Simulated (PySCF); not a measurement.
Bk⁵⁸⁺: ionisation energy

Bk⁵⁸⁺ [Kr] 4d3 [4d3/2^3, M_J = 3/2] → Bk⁵⁹⁺ [Kr] 4d2 [4d3/2^2, M_J = 2], as a difference of total energies. All numbers are calculated (PySCF 2.14, the two-component X2C-1e Hamiltonian, in an even-tempered Gaussian basis (16 s from 9.9 bohr⁻², ratio 2.8; 14 p from 13 bohr⁻², ratio 2.8; 9 d from 13 bohr⁻², ratio 2.8; 3 f from 48 bohr⁻², ratio 3)). Correlated levels: [Ar] 3d10 frozen; the 90 highest virtual spinors dropped. "Screened" scales the spin-orbit matrix elements by Boettger's factors to mimic the two-electron term; Breit and QED terms are absent.

```
                    method  ionisation energy (eV)
           GHF (spin-free)                  3671.9
          GMP2 (spin-free)                  3671.6
 GHF (screened spin-orbit)                  3710.4
GMP2 (screened spin-orbit)                  3710.8
```

Breit and QED terms and the two-electron picture change are absent.

The spin-free rows relax to the high-spin LS determinant and lack the spin-orbit shift.

The labels give the starting determinants; with spin-orbit coupling the two ends relaxed to ⟨J²⟩ = 3.75, ⟨L²⟩ = 7.66, ⟨S²⟩ = 2.26 and ⟨J²⟩ = 6.00, ⟨L²⟩ = 10.25, ⟨S²⟩ = 1.74.

For comparison: 3709 ± 6 eV (theoretical estimate listed by NIST; NIST Atomic Spectra Database, ionization energies).
